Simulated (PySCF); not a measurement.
Members of one family of related compounds. Level of theory: PySCF, TDDFT B3LYP/def2-SVPD, vertical, gas phase, core orbitals frozen in the response. Geometries: PBE0-D3(BJ)/def2-SVP; one conformer of each isolated species. Triplets are in the Tamm–Dancoff approximation. 'Strongest' means the level of largest summed f among the lowest 10 singlets; it needn't be the same kind of state in each. Relativistic effects are left out although some hold elements past zinc.

Question: Rank by computed lowest singlet excitation energy, lowest first.
A. `[BH3-][P@+]12CC[C@H](CC1)C2`
B. `S=[P@]12CC[C@@H](CC2)C1`
C. `[Se]=[P@]12CC[C@H](CC1)C2`
D. `C1C[C@H]2CC[P@+]1([AlH3-])C2`

Answer: C (4.80 eV), B (5.33 eV), D (6.18 eV), A (6.99 eV).

```tsv
SMILES	S1 (eV)	HOMO (eV)	strongest (eV)	gap (eV)	first f ≥ 0.01 (nm)	f (strongest)	S1 mainly
[Se]=[P@]12CC[C@H](CC1)C2	4.80	-5.75	5.18	5.57	243	0.06	H→L (84%)
S=[P@]12CC[C@H](CC1)C2	5.33	-6.12	5.74	6.03	218	0.06	H→L (97%)
[AlH3-][P@+]12CC[C@H](CC1)C2	6.18	-7.17	6.95	6.91	197	0.14	H-1→L (85%)
[BH3-][P@+]12CC[C@H](CC1)C2	6.99	-7.75	7.62	7.67	177	0.05	H-1→L (92%)
```

H and L stand for HOMO and LUMO.

Mean S1 by what the SMILES shows (count): single bonds only 6.59 eV (2); a double or triple bond but no aromatic ring 5.06 eV (2).

- `[Se]=[P@]12CC[C@H](CC1)C2`: Löwdin shares by element: HOMO selenium 76%, phosphorus 14%; LUMO carbon 16% or more, selenium 14%, hydrogen 7% or more (atoms not listed hold the other 62%).
- `S=[P@]12CC[C@H](CC1)C2`: Löwdin shares by element: HOMO sulfur 73%, phosphorus 14%, carbon 8% or more; LUMO carbon 25% or more, hydrogen 7% or more (atoms not listed hold the other 68%).
- `[AlH3-][P@+]12CC[C@H](CC1)C2`: Löwdin shares by element: HOMO (one of a set within 0.03 eV) hydrogen 57% or more, aluminium 38%; LUMO carbon 23% or more, phosphorus 10% (atoms not listed hold the other 66%).
- `[BH3-][P@+]12CC[C@H](CC1)C2`: Löwdin shares by element: HOMO (one of a set within 0.03 eV) boron 37%, hydrogen 36% or more, phosphorus 8% (atoms not listed hold the other 19%); LUMO carbon 31% or more (atoms not listed hold the other 69%).

Cost: 4 timed runs behind this (TDDFT B3LYP/def2-SVPD; inputs of 19 to 22 atoms) took 2.7 to 7.4 min of wall time each, on one thread of Arm Neoverse V1 or Arm Neoverse V2. The hosts were shared, so the times are rough.
